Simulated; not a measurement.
Fl V, configuration [Hg] 5f14 6p5 6d10 7s1 (not the ground configuration).

Calculated with a radial shooting solver on a logarithmic mesh with Libxc functionals: scalar-relativistic Kohn-Sham, BLYP, spin-polarised, spherical densities, finite nucleus; open shells are filled with parallel spins first (spin-orbit coupling, left out, can overturn this in heavy ions); Fermi nuclear charge, rms radius 6.1 fm (estimated from 0.836 A^(1/3) + 0.57 fm).

Energy parts (eV):
total: -1339518.62
kinetic: 1802050.51
electron-nucleus: -3590832.79
Hartree: 468488.53
exchange-correlation: -19224.87

Orbitals (lengths in bohr, moments of r in powers of bohr; r(max) is where P^2 peaks):
| orbital | occ. | eigenvalue (eV) | r(max) |
|---|---|---|---|
| 1s up | 1 | -201888.6 | 0.005008 |
| 1s down | 1 | -201888.5 | 0.005008 |
| 2s up | 1 | -41511.77 | 0.03307 |
| 2s down | 1 | -41511.69 | 0.03307 |
| 2p up | 3 | -30781.91 | 0.03107 |
| 2p down | 3 | -30781.81 | 0.03107 |
| 3s up | 1 | -11209.95 | 0.09615 |
| 3s down | 1 | -11209.87 | 0.09615 |
| 3p up | 3 | -8355.354 | 0.1054 |
| 3p down | 3 | -8355.277 | 0.1054 |
| 3d up | 5 | -6686.902 | 0.08757 |
| 3d down | 5 | -6686.826 | 0.08757 |
| 4s up | 1 | -3264.757 | 0.2134 |
| 4s down | 1 | -3264.644 | 0.2134 |
| 4p up | 3 | -2342.041 | 0.2406 |
| 4p down | 3 | -2341.925 | 0.2406 |
| 4d up | 5 | -1707.923 | 0.2436 |
| 4d down | 5 | -1707.799 | 0.2436 |
| 4f up | 7 | -1128.195 | 0.2049 |
| 4f down | 7 | -1128.077 | 0.2049 |
| 5s up | 1 | -896.9127 | 0.4242 |
| 5s down | 1 | -896.6957 | 0.4242 |
| 5p up | 3 | -588.2548 | 0.4887 |
| 5p down | 3 | -588.0520 | 0.4888 |
| 5d up | 5 | -355.6578 | 0.5369 |
| 5d down | 5 | -355.4017 | 0.5368 |
| 6s up | 1 | -207.6134 | 0.8335 |
| 6s down | 1 | -206.8180 | 0.8330 |
| 5f up | 7 | -143.9219 | 0.5879 |
| 5f down | 7 | -143.5143 | 0.5876 |
| 6p up | 3 | -121.8070 | 1.011 |
| 6p down | 2 | -120.8414 | 1.011 |
| 6d up | 5 | -59.1365 | 1.268 |
| 6d down | 5 | -58.1281 | 1.268 |
| 7s up | 1 | -53.6559 | 1.792 |
| 7s down | 0 | -52.7233 | 1.793 |

The highest occupied level is 7s up at -53.656 eV. The spin density at the nucleus is 3508 e/bohr^3 (1s -6, 2s 10, 3s 8, 4s 3, 5s 6, 6s -60, 7s 3547).

Time and hardware: the run behind this took 0.28 s of wall time on one thread (processor not recorded).
